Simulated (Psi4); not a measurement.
methylsilane (CH6Si), singlet, geometry from GFN2-xTB.

The Psi4 input:
```
memory 2 GB

molecule {
0 1
  C    -0.01298196    0.00392095   -1.25022897
  Si    0.00669850   -0.00202315    0.64510011
  H    -0.01147190   -1.00712268   -1.64830101
  H    -0.89650587    0.50641306   -1.63436438
  H     0.85673226    0.51618733   -1.65253877
  H     0.00413621    1.37681588    1.13946736
  H    -1.17977102   -0.70041180    1.14524608
  H     1.21099302   -0.68708334    1.12046299
}

set basis 6-31g*
set freeze_core true
set mp2_type conv
set scf_type pk
set puream true
set d_convergence 1e-8

energy('ccsd(t)')
print_variables()
```

**Question.** Predict the coupled-cluster correlation energy (without the perturbative part) from CCSD(T)/6-31G* (Psi4).

**Answer.** -0.2476 Eh

**Question.** What MP2 correlation energy does CCSD(T)/6-31G* give?

**Answer.** -0.2110 Eh

**Question.** Predict the total energy from CCSD(T)/6-31G*.

**Answer.** -330.5239 Eh

**Question.** What is the computed number of basis functions (CCSD(T)/6-31G*)?

**Answer.** 44
